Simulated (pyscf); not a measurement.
Hydrogen shift: H₂C=C=CH–F -> :HC–CH=CH–F [singlet]

Gas phase, singlet surface, charge 0. Bonds broken: C5–H6. Bonds formed: C4–H6. Single points on ωB97X-D3(BJ)/def2-SVP structures (PySCF, gas phase). MP2 and CC: frozen core, UHF for open shells. ΔMP2 is the change of the MP2 total energy from the triple- to the quadruple-zeta basis.

Transition state (Å):

```xyz
7

F     -0.3457    -0.9321    -2.4285
C     -0.6772     0.1375    -1.6867
H     -1.1128     0.9653    -2.2489
C     -0.4410     0.1569    -0.3793
C     -0.2774    -0.1280     0.9409
H     -0.9029     1.0230     0.3207
H      0.6899     0.2789     1.3033
```

One imaginary mode, 528i cm⁻¹; descent along it reached the two sides named, in the forms told below.

```tsv
bond	change	reactant side (Å)	saddle	product side
C5–H6	breaks	1.097	1.449	2.271
C4–H6	forms	2.099	1.206	1.102
```

Electronic energies relative to the reactant's lowest minimum found (kcal/mol):

| level | barrier | reaction energy | reverse barrier |
|---|---|---|---|
| ωB97X-D3(BJ)/def2-TZVP | 69.9 | +49.4 | 20.5 |
| PBE/def2-TZVP | 68.7 | +53.3 | 15.4 |
| r²SCAN/def2-TZVP | 69.3 | +52.1 | 17.2 |
| B3LYP-D3(BJ)/def2-TZVP | 70.6 | +51.0 | 19.6 |
| PBE0-D3(BJ)/def2-TZVP | 69.5 | +51.8 | 17.7 |
| M06-2X/def2-TZVP | 70.6 | +52.2 | 18.4 |
| ωB97M-D3(BJ)/def2-TZVP | 69.2 | +49.5 | 19.7 |
| HF/def2-TZVP | 70.1 | +40.8 | 29.4 |
| MP2/def2-QZVPP | 73.0 | +53.4 | 19.6 |
| CCSD/def2-TZVPP | 71.8 | +50.0 | 21.8 |
| CCSD(T)/def2-TZVPP | 71.7 | +50.6 | 21.1 |
| CCSD(T)/def2-TZVPP + ΔMP2(QZVPP) | 71.4 | +50.8 | 20.6 |

With CCSD(T)/def2-TZVPP + ΔMP2(QZVPP) energies and thermal terms (ideal gas, 1 atm, RRHO with modes under 100 cm⁻¹ raised to 100, one conformer, R ln 2 for chiral ones without a mode under 150 cm⁻¹), in kcal/mol:

```json
[
 {"T (K)": "298", "ΔH‡": "67.9", "ΔG‡": "67.7", "ΔH": "+50.0", "ΔG": "+49.8"},
 {"T (K)": "600", "ΔH‡": "67.8", "ΔG‡": "67.5", "ΔH": "+50.0", "ΔG": "+49.5"},
 {"T (K)": "900", "ΔH‡": "67.6", "ΔG‡": "67.5", "ΔH": "+50.1", "ΔG": "+49.3"},
 {"T (K)": "1200", "ΔH‡": "67.3", "ΔG‡": "67.5", "ΔH": "+50.2", "ΔG": "+49.1"}
]
```

On the product side the descent ends in the Z isomer (F and the carbene carbon on the same side of C=C), 5.7 kcal/mol over the lowest minimum found, the E isomer, to which the tabulated reaction energies and reverse barriers refer, and 14.8 kcal/mol under the saddle at ωB97X-D3(BJ). One saddle was located; it need not be the lowest between these sides. The product carbene's restricted singlet is unstable towards spin polarisation, as is usual where a triplet lies low; its energy is less safe. The CCSD(T) − MP2 part came from the unnamed code, without density fitting, on the same reference.
